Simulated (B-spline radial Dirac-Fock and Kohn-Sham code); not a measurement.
Ionisation of each subshell: Md⁵⁺

System: mendelevium as Md⁵⁺ in the configuration 1s2 2s2 2p6 3s2 3p6 3d10 4s2 4p6 4d10 4f14 5s2 5p6 5d10 5f10 6s2 6p6; nuclear rms radius 5.8921 fm (A = 258).

These are calculated numbers from an atomic code on a B-spline grid; the model is ΔSCF Dirac-Fock with Breit, self-energy and vacuum polarisation, finite nucleus, configuration average. The model has no electron correlation. Energies are counted from the vacuum level.

All terms are in eV, carry their sign (relaxation lowers the binding energy) and add up to the binding energy; ⟨r⟩ is the mean radius of the orbital in the initial state.

```csv
subshell,−ε (Koopmans),relaxation,Breit,self-energy,vacuum polarisation,binding energy,⟨r⟩ (bohr)
1s,146741.3,-113.82,-668.99,-505.11,146.17,145599.6,0.012
2s,28694.7,-67.77,-87.47,-88.47,25.16,28476.2,0.049
2p1/2,27744.5,-74.42,-145.16,-12.39,4.20,27516.7,0.039
2p3/2,21580.6,-66.11,-71.03,-8.26,-0.70,21434.5,0.050
3s,7598.2,-38.77,-18.05,-20.79,5.99,7526.6,0.127
3p1/2,7162.2,-40.67,-30.24,-3.49,1.11,7088.9,0.119
3p3/2,5695.0,-36.08,-13.83,-2.29,-0.22,5642.6,0.139
3d3/2,5023.6,-40.20,-12.87,1.19,-0.25,4971.5,0.120
3d5/2,4745.9,-38.78,-8.56,0.51,-0.23,4698.8,0.126
4s,2136.9,-18.61,-4.40,-5.73,1.66,2109.8,0.274
4p1/2,1933.0,-18.91,-7.49,-0.86,0.30,1906.1,0.271
4p3/2,1528.4,-16.51,-2.91,-0.55,-0.08,1508.3,0.309
4d3/2,1208.5,-17.01,-2.34,0.37,-0.08,1189.5,0.303
4d5/2,1136.7,-16.34,-1.26,0.19,-0.07,1119.2,0.314
4f5/2,715.3,-17.69,-0.25,0.35,-0.06,697.7,0.296
4f7/2,695.5,-17.30,0.24,0.28,-0.06,678.7,0.302
5s,563.7,-7.51,-1.06,-1.53,0.45,554.0,0.560
5p1/2,476.8,-7.22,-1.77,-0.19,0.07,467.7,0.576
5p3/2,371.7,-5.85,-0.56,-0.11,-0.03,365.1,0.654
5d3/2,241.8,-5.10,-0.34,0.11,-0.02,236.5,0.712
5d5/2,225.8,-4.73,-0.10,0.07,-0.02,221.0,0.739
5f,80.24,-2.87,0.14,0.06,-0.01,77.56,0.972
6s,137.6,-1.27,-0.22,-0.34,0.10,135.8,1.201
6p1/2,107.2,-1.12,-0.33,-0.03,0.01,105.7,1.297
6p3/2,86.50,-0.69,-0.08,-0.01,-0.01,85.72,1.501
```

For the deepest level, K (1s), the Breit terms make up -0.459 % of the binding energy, QED -0.247 % and orbital relaxation -0.078 %.

Spin-orbit splittings: 2p 6082.2 eV, 3p 1446.3 eV, 3d 272.7 eV, 4p 397.7 eV, 4d 70.23 eV, 4f 19.01 eV, 5p 102.6 eV, 5d 15.49 eV.

Going to the tabulated ground configuration of the next ion removes an electron from O6,7 (5f), computed at 77.56 eV. NIST lists 76 ± 2 eV as the ionisation energy of this species (theoretical), -1.56 eV from the computed value, within the stated uncertainty.
